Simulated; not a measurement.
An input meant for Au(CO)(SH) (CHAuOS) (charge 0, singlet; atoms displaced at random, 0.03 Å in each coordinate).

```yaml
crystal:
  periodic: [false, false, false]
  atoms:
    - {symbol: Au, position_ang: [0.163954, 0.067493, -0.034805]}
    - {symbol: C, position_ang: [0.075892, 0.076233, 1.280651]}
    - {symbol: O, position_ang: [0.033715, 0.077167, 1.803669]}
    - {symbol: S, position_ang: [0.231616, 0.072415, -1.606162]}
    - {symbol: H, position_ang: [-0.523862, -0.341702, -1.519077]}
basis:
  gaussian: {orbitals: def2-mTZVPP}
hamiltonian: {xc: {name: wPBEh}}
scf: {omitted_lower_state_checks: [starts]}
output: {forces: true}
```

```sh
$ dft run in.yaml --threads 4 --pin off --events-out ev --progress --plain --max-ram 3916MiB
```

Shortened log:

```
Functional definition: wPBEh
1105 factors; integrals over basis functions are off by at most 1.0e-3 eV
78 factors; integrals over basis functions are off by at most 1.1e-6 eV
mean field evaluation 1: about -17433.4387 eV, gradient 1.3e2 eV
mean field evaluation 2: about -17364.2892 eV, gradient 2.1e2 eV
mean field evaluation 4: about -17454.2297 eV, gradient 2.5e1 eV
mean field evaluation 8: about -17456.1230 eV, gradient 2.3e0 eV
mean field evaluation 16: about -17456.1309 eV, gradient 1.1e-3 eV
mean field -17456.13087669 eV, -641.5009775279 hartree, gradient 1.4e-5 eV, S^2 0.000000; 0 other end points of the search recorded, 0 dependent functions left out
reference -17456.13091601 eV, -641.5009789729 hartree; 25, 25 occupied and 86, 86 virtual orbitals, 1105 factors
Total energy: -17456.13091601 eV, -641.5009789729 hartree
Atom 0 at     0.163954     0.067493    -0.034805 Å, force     4.698352     0.425762   -12.235380 eV/Å
Atom 1 at     0.075892     0.076233     1.280651 Å, force    64.115500    -1.789432  -794.524810 eV/Å
Atom 2 at     0.033715     0.077167     1.803669 Å, force   -70.232903     2.070995   879.401166 eV/Å
Atom 3 at     0.231616     0.072415    -1.606162 Å, force    47.187135    24.443990   -74.647491 eV/Å
Atom 4 at    -0.523862    -0.341702    -1.519077 Å, force   -45.768084   -25.151315     2.006516 eV/Å
Dipole moment:    -0.168667    -0.045959     1.024572 e Å
Checks for a lower state left out: starts
```

**Question.** Something in this input is off. What?

**Answer.** The geometry is squeezed to about two thirds of its size. The calculation finished and met its thresholds. The result belongs to that input, not to the species as meant.

Run time: the run behind this (5 atoms in its input) needed 1.9 s of wall time on 4 threads of Arm Neoverse V2. The host was shared with other jobs. The program was a development build.
